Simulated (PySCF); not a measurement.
Isomers of C6H13FOSi2, one GFN2-xTB conformer each. Single-point energies are computed at PBE0/pcSseg-1 (PySCF, gas phase, no added dispersion term), electronic only.

```
                                SMILES  GFN2-xTB relative energy (kJ/mol)
    C[SiH2]C(=O)[C@@H]1CC[SiH2][C@H]1F                              359.9
           C=C[Si@@](F)(O[SiH3])C1CCC1                                0.0
    C#C[C@@H](F)C[C@H]([SiH3])CO[SiH3]                              335.2
      COC[C@@H]1[SiH2]C=C[SiH2][C@H]1F                              429.1
C=CC[C@@H]1C[C@@H]([Si@@H](F)[SiH3])O1                              293.2
      CC(C)[Si@@H](F)[C@H]1OC=C[SiH2]1                              228.9
  C=C[C@@H]1[C@@H](F)CC[Si@@H]1O[SiH3]                               69.6
```

Conformers: `[CH3:1][SiH2:2][C:3](=[O:4])[C@@H:5]1[CH2:6][CH2:7][SiH2:8][C@H:9]1[F:10]` with C1–Si2–C3–O4 -5°, Si2–C3–C5–C6 -96°, C3–C5–C6–C7 -63°, C5–C6–C7–Si8 -32°, C6–C7–Si8–C9 6°, C7–Si8–C9–F10 -95°; `[CH2:1]=[CH:2][Si@@:3]([F:4])([O:5][SiH3:6])[CH:7]1[CH2:8][CH2:9][CH2:10]1` with C1–C2–Si3–F4 -128°, C2–Si3–O5–Si6 101°, C2–Si3–C7–C8 -58°, Si3–C7–C8–C9 -133°, C7–C8–C9–C10 12°, C8–C9–C10–C7 -12°, Si3–C7–C10–C9 133°; `[CH:1]#[C:2][C@@H:3]([F:4])[CH2:5][C@H:6]([SiH3:7])[CH2:8][O:9][SiH3:10]` with C2–C3–C5–C6 180°, C3–C5–C6–Si7 -62°, C5–C6–C8–O9 82°, C6–C8–O9–Si10 -139°; `[CH3:1][O:2][CH2:3][C@@H:4]1[SiH2:5][CH:6]=[CH:7][SiH2:8][C@H:9]1[F:10]` with C1–O2–C3–C4 171°, O2–C3–C4–Si5 -32°, C3–C4–Si5–C6 -166°, C4–Si5–C6–C7 9°, C6–C7–Si8–C9 16°, C7–Si8–C9–F10 -171°; `[CH2:1]=[CH:2][CH2:3][C@@H:4]1[CH2:5][C@@H:6]([Si@@H:7]([F:8])[SiH3:9])[O:10]1` with C1–C2–C3–C4 119°, C2–C3–C4–C5 -72°, C5–C6–Si7–F8 -2°; `[CH3:1][CH:2]([CH3:3])[Si@@H:4]([F:5])[C@H:6]1[O:7][CH:8]=[CH:9][SiH2:10]1` with C1–C2–Si4–F5 -23°, C2–Si4–C6–O7 173°; `[CH2:1]=[CH:2][C@@H:3]1[C@@H:4]([F:5])[CH2:6][CH2:7][Si@@H:8]1[O:9][SiH3:10]` with C1–C2–C3–C4 -148°, C7–Si8–O9–Si10 -122°, C2–C3–C4–F5 158°, C3–C4–C6–C7 -48°, C4–C6–C7–Si8 33°, C6–C7–Si8–O9 106°.

**Question.** What does PBE0/pcSseg-1 give for the same structures?

**Answer.** 
```json
{"SMILES": "C=C[Si@@](F)(O[SiH3])C1CCC1", "PBE0/pcSseg-1 E (Eh)": "-989.84442", "PBE0/pcSseg-1 (kJ/mol)": "0.0", "GFN2-xTB (kJ/mol)": "0.0", "point group": "C1"}
{"SMILES": "C=C[C@@H]1[C@@H](F)CC[Si@@H]1O[SiH3]", "PBE0/pcSseg-1 E (Eh)": "-989.80259", "PBE0/pcSseg-1 (kJ/mol)": "109.8", "GFN2-xTB (kJ/mol)": "69.6", "point group": "C1"}
{"SMILES": "CC(C)[Si@@H](F)[C@H]1OC=C[SiH2]1", "PBE0/pcSseg-1 E (Eh)": "-989.78399", "PBE0/pcSseg-1 (kJ/mol)": "158.7", "GFN2-xTB (kJ/mol)": "228.9", "point group": "C1"}
{"SMILES": "C[SiH2]C(=O)[C@@H]1CC[SiH2][C@H]1F", "PBE0/pcSseg-1 E (Eh)": "-989.73244", "PBE0/pcSseg-1 (kJ/mol)": "294.0", "GFN2-xTB (kJ/mol)": "359.9", "point group": "C1"}
{"SMILES": "C=CC[C@@H]1C[C@@H]([Si@@H](F)[SiH3])O1", "PBE0/pcSseg-1 E (Eh)": "-989.72856", "PBE0/pcSseg-1 (kJ/mol)": "304.2", "GFN2-xTB (kJ/mol)": "293.2", "point group": "C1"}
{"SMILES": "COC[C@@H]1[SiH2]C=C[SiH2][C@H]1F", "PBE0/pcSseg-1 E (Eh)": "-989.70312", "PBE0/pcSseg-1 (kJ/mol)": "371.0", "GFN2-xTB (kJ/mol)": "429.1", "point group": "C1"}
{"SMILES": "C#C[C@@H](F)C[C@H]([SiH3])CO[SiH3]", "PBE0/pcSseg-1 E (Eh)": "-989.66497", "PBE0/pcSseg-1 (kJ/mol)": "471.2", "GFN2-xTB (kJ/mol)": "335.2", "point group": "C1"}
```

Both levels put the same isomer lowest; measured from each level's own lowest isomer, the values differ by up to 136.0 kJ/mol (C#C[C@@H](F)C[C@H]([SiH3])CO[SiH3]: 335.2 against 471.2). As drawn, the lowest has a four-membered ring, an Si–F bond and a C=C bond outside aromatic rings, which the highest lacks; the highest has a C≡C bond, which the lowest lacks. Neighbours about 10 kJ/mol apart or less (C[SiH2]C(=O)[C@@H]1CC[SiH2][C@H]1F and C=CC[C@@H]1C[C@@H]([Si@@H](F)[SiH3])O1) can change places with a better method, another conformer or zero-point energy.

**Question.** Which frontier levels, dipoles and rotational constants go with these structures?

**Answer.** 
| SMILES | HOMO (eV, PBE0/pcSseg-1) | LUMO (eV) | dipole (D) | A, B, C (MHz) |
| --- | --- | --- | --- | --- |
| C=C[Si@@](F)(O[SiH3])C1CCC1 | -7.74 | -0.50 | 2.32 | 1011, 790.5, 638.7 |
| C=C[C@@H]1[C@@H](F)CC[Si@@H]1O[SiH3] | -7.07 | -0.09 | 1.76 | 1530, 688.9, 551.2 |
| CC(C)[Si@@H](F)[C@H]1OC=C[SiH2]1 | -6.65 | 0.16 | 1.92 | 1608, 658.1, 600.2 |
| C[SiH2]C(=O)[C@@H]1CC[SiH2][C@H]1F | -6.98 | -1.48 | 2.96 | 1804, 584.9, 543.3 |
| C=CC[C@@H]1C[C@@H]([Si@@H](F)[SiH3])O1 | -7.02 | -0.62 | 1.50 | 1984, 459.3, 412.2 |
| COC[C@@H]1[SiH2]C=C[SiH2][C@H]1F | -7.67 | -0.68 | 1.68 | 1491, 679.3, 483.3 |
| C#C[C@@H](F)C[C@H]([SiH3])CO[SiH3] | -8.05 | 0.17 | 2.17 | 1388, 485.0, 409.2 |

Run times: 7 timed runs behind this (PBE0/pcSseg-1 NMR shielding; inputs of 23 atoms) needed 71 s to 2.5 min of wall time each (median 2.1 min), on one thread of Arm Neoverse N1 or Arm Neoverse V1. The hosts were shared with other jobs, which can slow a run.
